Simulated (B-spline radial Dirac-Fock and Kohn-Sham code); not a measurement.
**X-ray form factors of astatine in several charge states**

Method: relativistic Hartree-Fock (Dirac-Fock) wave functions, averaged over the configuration. Computed with a radial atomic solver.

Configurations: At⁶⁹⁺ [Ne] 3s2 3p4; At⁷¹⁺ [Ne] 3s2 3p2; At⁷²⁺ [Ne] 3s2 3p1; At⁷³⁺ [Ne] 3s2; At⁷⁴⁺ [Ne] 3s1; At⁷⁵⁺ [He] 2s2 2p6. The first column is f₀ of At⁶⁹⁺, the others are differences from it.

```tsv
s (Å⁻¹)	At⁶⁹⁺	Δ At⁷¹⁺	Δ At⁷²⁺	Δ At⁷³⁺	Δ At⁷⁴⁺	Δ At⁷⁵⁺
0	16.000	-2.000	-3.000	-4.000	-5.000	-6.000
0.05	15.996	-1.999	-2.998	-3.998	-4.997	-5.997
0.1	15.985	-1.996	-2.994	-3.992	-4.990	-5.988
0.15	15.967	-1.991	-2.986	-3.982	-4.977	-5.973
0.2	15.942	-1.983	-2.975	-3.967	-4.959	-5.952
0.25	15.909	-1.974	-2.961	-3.949	-4.937	-5.925
0.3	15.869	-1.963	-2.945	-3.927	-4.909	-5.892
0.35	15.822	-1.950	-2.925	-3.901	-4.877	-5.853
0.4	15.769	-1.934	-2.902	-3.871	-4.840	-5.809
0.45	15.708	-1.917	-2.877	-3.837	-4.798	-5.759
0.5	15.641	-1.898	-2.849	-3.800	-4.751	-5.703
0.6	15.487	-1.855	-2.784	-3.715	-4.645	-5.577
0.7	15.309	-1.805	-2.710	-3.616	-4.523	-5.431
0.8	15.108	-1.749	-2.626	-3.506	-4.386	-5.267
0.9	14.886	-1.687	-2.534	-3.384	-4.234	-5.087
1	14.645	-1.621	-2.435	-3.253	-4.071	-4.891
1.1	14.386	-1.550	-2.330	-3.113	-3.897	-4.683
1.2	14.112	-1.475	-2.219	-2.966	-3.714	-4.465
1.4	13.527	-1.319	-1.985	-2.656	-3.328	-4.003
1.6	12.908	-1.157	-1.743	-2.335	-2.927	-3.523
```
